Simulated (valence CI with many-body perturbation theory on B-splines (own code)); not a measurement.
The numbers below are computed, except where a source is named.
## Ds XXXIX: magnetic and hyperfine properties of the levels

Method: configuration interaction combined with many-body perturbation theory (CI+MBPT): four valence electrons over a frozen Dirac-Fock core [Xe] 4f14, a basis of 9 s, 9 p, 10 d, 8 f, 5 g, 3 h, 1 i functions for each j, with the one-electron correlation potential Σ1 (screened to all orders), the two-electron term Σ2, the three-electron term Σ3, Breit, model QED; selected single and double excitations, second order for the rest (own B-spline code, finite nucleus).

No measured spectrum was set against this ion. As an estimate, large intervals hold to a few tenths of a per cent, small ones and those within an open d or f shell to about a per cent. The list stops below the first excitations out of the core. Only levels of the ground parity were solved; by the run's estimate the other parity begins above the list, which can be wrong where configurations are misplaced.

A/g_I is the dipole constant over the nuclear g factor μ/I (μ in nuclear magnetons, uniformly magnetised nucleus), B/Q the quadrupole constant per barn. Both hold the static response of the core; the bare values leave it out. Large factors of s and p1/2 electrons are usually good to 5 to 10 %; those of open d and f shells near neutrality can be off by tens of per cent, and small factors of p3/2, d and f electrons come from cancelling terms and can be off by a factor of two or in sign, in half-filled shells by more. B is blank for J = 1/2, where it vanishes, and for nearly pure S terms. Energies count from the lowest level. Levels with J = 0 are left out.

Levels are named by their leading jj configuration (3d3/2^4 stands for four electrons in 3d with j = 3/2), which in mixed levels can hold well under half, so a name can repeat and another be missing. Letters in brackets count levels of one name in rising energy.

| Level | E (cm⁻¹) | g | A/g_I (MHz) | A/g_I bare | B/Q (MHz/b) | B/Q bare |
| --- | --- | --- | --- | --- | --- | --- |
| (5d3/2^3 5d5/2) J=1 | 264460 | 1.497 | -9100 | -4280 | 5910 | 5180 |
| (5d3/2^3 5d5/2) J=4 | 297570 | 1.057 | 18700 | 20700 | -2020 | -3100 |
| (5d3/2^3 5d5/2) J=2 | 304620 | 1.180 | 11100 | 13900 | 27200 | 25000 |
| (5d3/2^3 5d5/2) J=3 | 312070 | 1.099 | 16300 | 18700 | 21000 | 18800 |
| (5d3/2^2 5d5/2^2) J=2 [a] | 550600 | 1.340 | -778 | 2560 | 12400 | 11400 |
| (5d3/2^2 5d5/2^2) J=4 [a] | 561620 | 1.139 | 13700 | 16300 | -12200 | -12000 |
| (5d3/2^2 5d5/2^2) J=3 [a] | 564250 | 1.198 | 9430 | 12200 | 3970 | 3520 |
| (5d3/2^2 5d5/2^2) J=5 | 576030 | 1.087 | 16400 | 18400 | 18200 | 16300 |
| (5d3/2^2 5d5/2^2) J=6 | 585970 | 1.069 | 17800 | 19800 | 23500 | 21000 |
| (5d3/2^2 5d5/2^2) J=1 | 586780 | 1.038 | 20800 | 23000 | 4440 | 3880 |
| (5d3/2^2 5d5/2^2) J=3 [b] | 593720 | 1.049 | 19700 | 21800 | 3610 | 3270 |
| (5d3/2^2 5d5/2^2) J=4 [b] | 598530 | 1.036 | 19600 | 21300 | -3010 | -2320 |
| (5d3/2^2 5d5/2^2) J=2 [b] | 600890 | 1.070 | 17700 | 19700 | 12700 | 11600 |
| (5d3/2^2 5d5/2^2) J=2 [c] | 632230 | 0.966 | 24900 | 26500 | -4830 | -4690 |
| (5d3/2^2 5d5/2^2) J=4 [c] | 644200 | 1.175 | 11300 | 14100 | 35900 | 32700 |
| (5d3/2^2 5d5/2^2) J=2 [d] | 676120 | 1.086 | 17400 | 19700 | -16600 | -14900 |
| (5d3/2 5d5/2^3) J=4 [a] | 849260 | 1.185 | 10000 | 12600 | -24900 | -23100 |
| (5d3/2 5d5/2^3) J=3 [a] | 851070 | 1.235 | 5910 | 8580 | 4510 | 4620 |
| (5d3/2 5d5/2^3) J=1 [a] | 863470 | 1.064 | 15500 | 16600 | 7570 | 6470 |
| (5d3/2 5d5/2^3) J=5 | 870180 | 1.139 | 13300 | 15800 | -15500 | -14400 |
| (5d3/2 5d5/2^3) J=6 | 873080 | 1.090 | 16100 | 18100 | 31300 | 29200 |
| (5d3/2 5d5/2^3) J=2 [a] | 887680 | 1.057 | 19000 | 21100 | 16500 | 14400 |
| (5d3/2 5d5/2^3) J=3 [b] | 893320 | 1.088 | 16400 | 18400 | 5660 | 5980 |
| (5d3/2 5d5/2^3) J=1 [b] | 926880 | 1.388 | -1350 | 3120 | -15600 | -13900 |
| (5d3/2 5d5/2^3) J=3 [c] | 928940 | 1.060 | 18200 | 20000 | 29300 | 26300 |
| (5d3/2 5d5/2^3) J=4 [b] | 931650 | 1.055 | 18400 | 20200 | 30000 | 28000 |
| (5d3/2 5d5/2^3) J=2 [b] | 937840 | 1.122 | 14500 | 16800 | -39900 | -36300 |

Time and hardware: the run behind this took 2.6 min (wall time) on one thread of AMD EPYC 7B13 (Zen 3). The host was shared with other jobs.
